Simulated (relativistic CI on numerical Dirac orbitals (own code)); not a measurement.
Calculated levels, Rg LXXXVIII

Calculated at this level of theory: Dirac-Coulomb-Breit CI, orbitals from a KLI potential per configuration, a model potential for QED, unscaled Slater integrals (own radial code, finite nucleus).

CI space (outside the closed core [Ne]): 3s²3p⁶3d⁶, 3s²3p⁵3d⁷, 3s²3p⁴3d⁸, 3s3p⁶3d⁷, 3p⁶3d⁸, 3s3p⁵3d⁸, 3s²3p⁶3d⁵4s, 3s²3p⁶3d⁵4p, 3s²3p⁴3d⁷4s, 3s²3p⁶3d⁵4d, 3s²3p⁵3d⁶4s, 3s²3p⁶3d⁵4f, 3s²3p⁶3d⁴4s², 3s²3p⁶3d⁵5s, 3s²3p⁵3d⁵4s², 3s3p⁶3d⁶4s. Levels of other configurations are missing.

The lowest level is 3s²3p⁶3d⁶ ³F4, with 43 % of that term; Hund's rules for 3s²3p⁶3d⁶ give ⁵D with J = 4, of which the calculation keeps J, while another term leads.

```csv
No.,Configuration,Term,J,E (eV),%,Next component (%),Lifetime (s)
1,3s²3p⁶3d⁶,³F,4,0.00,43,22 ⁵D,
2,3s²3p⁶3d⁶,³P,2,15.83,34,23 ³D,7.30e+00
3,3s²3p⁶3d⁶,³P,0,52.81,60,32 ¹S,2.66e-02
4,3s²3p⁶3d⁶,⁵D,4,460.79,47,23 ³H,9.61e-10
5,3s²3p⁶3d⁶,⁵D,3,462.28,50,32 ³F,8.15e-10
6,3s²3p⁶3d⁶,³H,6,469.53,62,38 ¹I,9.50e-06
7,3s²3p⁶3d⁶,³G,5,471.62,63,37 ³H,4.57e-09
8,3s²3p⁶3d⁶,⁵D,1,471.93,37,32 ³P,6.97e-10
9,3s²3p⁶3d⁶,³F,2,487.35,46,29 ³P,1.60e-09
10,3s²3p⁶3d⁶,³D,3,489.30,35,24 ¹F,3.15e-09
11,3s²3p⁶3d⁶,³P,0,503.60,49,45 ¹S,3.62e-07
12,3s²3p⁶3d⁶,¹G,4,513.74,52,25 ³F,1.45e-07
13,3s²3p⁶3d⁶,³F,3,517.68,60,34 ¹F,4.45e-09
14,3s²3p⁶3d⁶,³P,1,519.01,77,18 ³D,1.95e-09
15,3s²3p⁶3d⁶,¹D,2,519.45,34,26 ³P,1.55e-08
16,3s²3p⁶3d⁶,⁵D,2,932.05,66,19 ³P,4.29e-10
17,3s²3p⁶3d⁶,⁵D,0,936.30,68,29 ¹S,3.80e-10
18,3s²3p⁶3d⁶,³H,4,937.64,42,32 ³F,5.78e-10
19,3s²3p⁶3d⁶,³H,5,943.35,63,37 ³G,9.27e-10
20,3s²3p⁶3d⁶,⁵D,3,943.81,40,18 ³G,5.90e-10
21,3s²3p⁶3d⁶,¹I,6,945.68,62,38 ³H,1.73e-09
22,3s²3p⁶3d⁶,³F,3,958.44,42,34 ³G,8.33e-10
23,3s²3p⁶3d⁶,¹G,4,960.87,47,42 ³G,1.28e-09
24,3s²3p⁶3d⁶,³D,1,960.91,51,36 ³P,6.84e-10
25,3s²3p⁶3d⁶,³F,2,966.03,35,30 ³P,1.09e-09
26,3s²3p⁶3d⁶,³F,2,988.14,62,23 ³P,6.98e-10
27,3s²3p⁶3d⁶,³F,4,995.99,63,32 ¹G,1.17e-09
28,3s²3p⁵3d⁷,⁵G°,6,1022.31,53,40 ³H°,1.15e-11
29,3s²3p⁶3d⁶,¹D,2,1024.66,68,15 ³P,1.48e-09
30,3s²3p⁵3d⁷,³G°,5,1039.89,46,33 ⁵F°,5.12e-13
31,3s²3p⁵3d⁷,³P°,0,1043.98,61,33 ¹S°,1.12e-11
32,3s²3p⁵3d⁷,³D°,3,1045.39,49,18 ³F°,1.06e-12
33,3s²3p⁶3d⁶,¹S,0,1058.13,74,25 ³P,1.25e-09
34,3s²3p⁵3d⁷,³P°,2,1070.39,34,27 ¹D°,1.07e-12
35,3s²3p⁵3d⁷,³F°,4,1071.16,56,21 ⁵D°,6.01e-12
36,3s²3p⁵3d⁷,³P°,2,1091.08,34,23 ¹D°,1.77e-13
37,3s²3p⁵3d⁷,³F°,4,1099.49,43,19 ⁵D°,9.57e-14
38,3s²3p⁵3d⁷,³D°,3,1103.61,50,16 ¹F°,2.86e-13
39,3s²3p⁵3d⁷,³D°,3,1122.08,40,20 ¹F°,7.22e-14
40,3s²3p⁵3d⁷,¹P°,1,1125.12,31,25 ³D°,1.61e-13
41,3s²3p⁵3d⁷,³P°,1,1148.00,33,29 ¹P°,7.02e-14
42,3s²3p⁶3d⁶,³P,1,1412.41,54,46 ⁵D,3.03e-10
43,3s²3p⁶3d⁶,¹G,4,1428.27,31,25 ³F,4.68e-10
44,3s²3p⁶3d⁶,¹D,2,1440.33,25,24 ³P,4.73e-10
45,3s²3p⁶3d⁶,³F,3,1444.52,35,21 ¹F,4.80e-10
46,3s²3p⁵3d⁷,⁵G°,5,1495.00,57,16 ⁵F°,1.50e-12
47,3s²3p⁵3d⁷,⁵G°,6,1499.66,36,34 ³H°,1.77e-12
48,3s²3p⁵3d⁷,⁵F°,4,1510.66,29,23 ³G°,6.24e-13
49,3s²3p⁵3d⁷,⁵D°,3,1519.06,21,18 ³D°,5.85e-13
50,3s²3p⁵3d⁷,³D°,2,1519.42,37,21 ⁵D°,4.39e-13
51,3s²3p⁵3d⁷,³I°,7,1521.37,100,,1.96e-12
52,3s²3p⁵3d⁷,⁵D°,4,1524.51,46,23 ³G°,5.64e-13
53,3s²3p⁵3d⁷,³P°,1,1525.93,56,20 ⁵D°,4.27e-13
54,3s²3p⁵3d⁷,⁵S°,2,1535.22,26,21 ³F°,4.51e-13
55,3s²3p⁵3d⁷,³F°,4,1536.58,32,16 ³G°,1.93e-13
56,3s²3p⁵3d⁷,³H°,5,1537.94,39,38 ³G°,1.94e-13
57,3s²3p⁵3d⁷,³D°,3,1543.42,28,21 ⁵D°,1.46e-13
58,3s²3p⁵3d⁷,³D°,3,1544.78,38,35 ³F°,3.76e-13
59,3s²3p⁵3d⁷,³G°,5,1545.12,55,28 ¹H°,4.59e-13
60,3s²3p⁵3d⁷,³H°,6,1546.67,61,34 ¹I°,1.53e-13
61,3s²3p⁵3d⁷,¹G°,4,1547.13,42,27 ³G°,4.52e-13
62,3s²3p⁵3d⁷,³F°,2,1559.39,42,19 ³D°,1.29e-13
63,3s²3p⁵3d⁷,³D°,1,1562.68,52,21 ¹P°,1.29e-13
64,3s²3p⁵3d⁷,³D°,2,1576.75,45,17 ³F°,2.38e-13
65,3s²3p⁵3d⁷,³G°,3,1581.67,28,19 ³D°,9.15e-14
66,3s²3p⁵3d⁷,³P°,0,1581.73,62,37 ⁵D°,7.53e-14
67,3s²3p⁵3d⁷,³D°,2,1585.30,23,21 ³P°,8.44e-14
68,3s²3p⁵3d⁷,³F°,3,1585.57,42,24 ³G°,9.91e-14
69,3s²3p⁵3d⁷,³G°,5,1589.14,42,35 ¹H°,7.21e-14
70,3s²3p⁵3d⁷,³F°,4,1590.65,48,23 ³G°,7.47e-14
```

Energies count from the lowest computed level; ° marks odd parity; lifetimes are radiative, by E1, M1, E2, M2 decay to levels of this space only.

The mean weight of the leading LS term, summed over parents, in these 70 levels is 47 %, and that of the leading jj configuration (from the same eigenvectors) 100 %, so jj coupling describes them better and the LS labels are nominal.

At this charge energies of transitions that change n are usually good to better than 1 %, and those within a shell (Δn = 0) to a few per cent.

LS names give the leading component of a level, which can be under half, so a name can repeat, a term be missing and a line seem to break the LS rules.

Timing: the calculation behind this took 2.2 s of wall time on one thread (processor not recorded).
